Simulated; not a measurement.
Born–Oppenheimer molecular dynamics of CH₅Ga (7 atoms, charge 0, multiplicity 1). It starts at the highest image of a converged band. Of that band: Neighbouring images differ by up to 2.0 eV, so the band resolves the path poorly. A vibrational analysis at the climbing image gives one clearly imaginary mode, 1282i cm⁻¹: a first-order saddle point.

Theory: RKS B3LYP-D4/def2-SVP.

```yaml
ensemble: NVE (velocity Verlet)
time_step: 0.5 fs
steps_asked: 200
starting_velocities_drawn_for: 300 K
seed: 8680
```

First frame:

```xyz
7
Properties=species:S:1:pos:R:3
Ga 0.461 0.012 0.962
H 1.431 -0.537 -0.495
C -0.778 0.444 -0.391
H 0.466 -0.577 -0.757
H 0.667 -0.954 2.171
H -0.383 1.043 -1.224
H -1.863 0.569 -0.265
```

Problem. How far do the bonds stretch over the last three quarters of this one trajectory? (Pairs bonded in most of those frames.)

Solution. 
| bond | mean (Å) | spread (Å) | shortest | longest |
| --- | --- | --- | --- | --- |
| Ga1–H2 | 1.650 | 0.094 | 1.46 | 1.81 |
| Ga1–C3 | 2.029 | 0.095 | 1.89 | 2.17 |
| Ga1–H5 | 1.632 | 0.052 | 1.52 | 1.71 |
| C3–H4 | 1.179 | 0.151 | 0.92 | 1.40 |
| C3–H6 | 1.115 | 0.040 | 1.05 | 1.19 |
| C3–H7 | 1.121 | 0.050 | 1.04 | 1.24 |

Mean temperature of the second half: 2937 K. The conserved energy stayed within 2.3 meV per atom of its start (net change -0.077 meV per atom), so the integration is sound. The system heated up, since it started high on the potential surface and ran downhill. A run of 0.1 ps of so small a system gives no equilibrium averages. The orbitals stay closed-shell, which can raise the energy where a bond breaks towards radicals; this wasn't checked here.

Time of the run: 12 min on 1 thread of Arm Neoverse N1, with other jobs on the host, peak memory 0.24 GiB.
